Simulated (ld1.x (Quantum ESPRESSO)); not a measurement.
**BP86 TM dataset for holmium (Ho), scalar-relativistic all-electron reference.**

```json
{"Element": "holmium", "Generator": "ld1.x (Quantum ESPRESSO) 7.5", "Type": "norm-conserving Troullier–Martins (Kleinman–Bylander form)", "Functional": "BP86", "Relativity": "scalar-relativistic", "Frozen core": "[Kr] 4d10", "Valence charge": "21", "Reference configuration": "4f11 5s2 5p6 5d0 6s2 6p0", "Partial waves": "5s (bound): rc 2.05 bohr; 5p (bound): rc 1.90 bohr; 5d (bound, empty): rc 2.55 bohr; 4f (bound): rc 1.00 bohr", "Local potential": "all-electron potential smoothed inside 1.55 bohr (lloc = -1)", "Core correction": "Bessel-smoothed model core inside 0.70 bohr"}
```

Occupied shells without a wave of their own: 6s. They enter only through the test configuration that unscreens the potential, and ld1.x also counts them in the model core charge.

All-electron outer shells of the reference configuration (BP86, scalar-relativistic, ld1.x):

| shell | level (eV) | outermost node (bohr) | outermost maximum (bohr) |
| --- | --- | --- | --- |
| 4p | -303.10 | 0.27 | 0.51 |
| 4d | -159.25 | 0.25 | 0.52 |
| 5s | -50.49 | 0.61 | 1.13 |
| 5p | -25.97 | 0.66 | 1.29 |
| 6s | -3.93 | 1.54 | 3.39 |
| 4f | -3.26 | – | 0.53 |
| 6p | -1.22 | 1.90 | 4.75 |
| 5d | -1.17 | 0.75 | 2.11 |

Question: Does the generator finish with these settings?

Answer: No. ld1.x (Quantum ESPRESSO) 7.5 stopped with "run_pseudo: Errors in PS-KS equation": the pseudo-atom solver did not find the valence states with the expected number of nodes, which is the usual sign of a ghost state. Before that it printed "Warning: n=4, l=3 expected 0 nodes, found 1".

Run time: the run behind this lasted 0.84 s of wall time on one thread (processor not recorded).
